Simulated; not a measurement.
Values are calculated unless marked as measured or tabulated.
Polarisability of neutral chromium, [Ar] 3d5 4s1, at imaginary frequency. Code: a radial shooting solver on a logarithmic mesh with Libxc functionals. Model: non-relativistic Kohn-Sham, LB94 model potential, spin-polarised, spherical densities, point nucleus; open shells are filled with parallel spins first. Response by self-consistent Sternheimer equations with the Hartree and adiabatic LDA kernel.

w (hartree)  alpha1(iw) (bohr^3)
0.00266                    52.21
0.0143                     51.81
0.0360                     49.75
0.0697                     44.19
0.118                      34.85
0.186                      24.47
0.280                      16.03
0.413                      10.28
0.605                      6.587
0.892                      4.181
1.35                       2.555
2.12                       1.426
3.59                      0.6692
6.94                      0.2332
17.5                     0.04805

Static values: alpha1 = 52.22 bohr^3 (7.738 angstrom^3; uncoupled 76.86). C6 = 377.4, triple-dipole C9 = 13790 atomic units. One-pole (London) frequency 4 C6 / (3 alpha1^2) = 0.185 hartree, against 0.291 for minus the highest occupied eigenvalue. Recommended static value: 83 bohr^3 (Schwerdtfeger and Nagle, 2023 table).

Timing: the run behind this took 0.69 s (wall time) on one thread (processor not recorded).
